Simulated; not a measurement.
OsCp(CO)2(CN) (C₈H₅NO₂Os), relaxed as a singlet with RKS PBE-D4/def2-SVP, starting from the GFN2-xTB geometry. Force threshold 0.03 eV/Å.

In the def2 sets Os takes a core potential; there is no spin–orbit coupling.

Start:

```xyz
17

Os    0.266    0.122   -0.637
C    -1.080   -1.101    0.750
C    -1.340    0.266    1.025
C    -0.143    0.856    1.498
C     0.846   -0.170    1.586
C     0.268   -1.372    1.132
H    -1.829   -1.847    0.526
H    -2.305    0.748    0.971
H    -0.058    1.845    1.928
H     1.812   -0.070    2.057
H     0.718   -2.352    1.188
C     0.734   -1.050   -2.031
O     1.029   -1.795   -2.852
C     1.580    1.335   -1.220
O     2.397    2.075   -1.538
C    -1.025    1.006   -1.897
N    -1.870    1.504   -2.487
```

```json
{"step": "1", "energy (eV)": "-16406.8503", "largest force component (eV/Å)": "3.182", "SCF passes": "24"}
{"step": "2", "energy (eV)": "-16407.1113", "largest force component (eV/Å)": "0.661", "SCF passes": "31"}
{"step": "3", "energy (eV)": "-16407.1340", "largest force component (eV/Å)": "0.158", "SCF passes": "24"}
{"step": "4", "energy (eV)": "-16407.1364", "largest force component (eV/Å)": "0.027", "SCF passes": "25"}
```

Force components are those of the run's own axes.

End:

```xyz
17

Os    0.254    0.113   -0.605
C    -1.106   -1.128    0.794
C    -1.365    0.259    1.054
C    -0.168    0.864    1.551
C     0.855   -0.160    1.604
C     0.275   -1.383    1.139
H    -1.832   -1.863    0.427
H    -2.311    0.779    0.859
H    -0.052    1.912    1.852
H     1.881   -0.028    1.966
H     0.784   -2.354    1.078
C     0.724   -1.081   -1.988
O     1.012   -1.856   -2.805
C     1.595    1.316   -1.168
O     2.435    2.065   -1.464
C    -1.065    1.011   -1.835
N    -1.917    1.534   -2.460
```

By distances, no bond broke or formed. The bond that changes most is C16–N17, from 1.15 to 1.18 Å (atoms count from 1).

No frequencies were taken in this run, so the end may be a saddle point.

Hardware: 2 threads of AMD EPYC 7R13 on a shared host and a share (18 GiB) of an NVIDIA H100 80GB HBM3. Wall time 8.1 s, peak host memory 0.88 GiB.
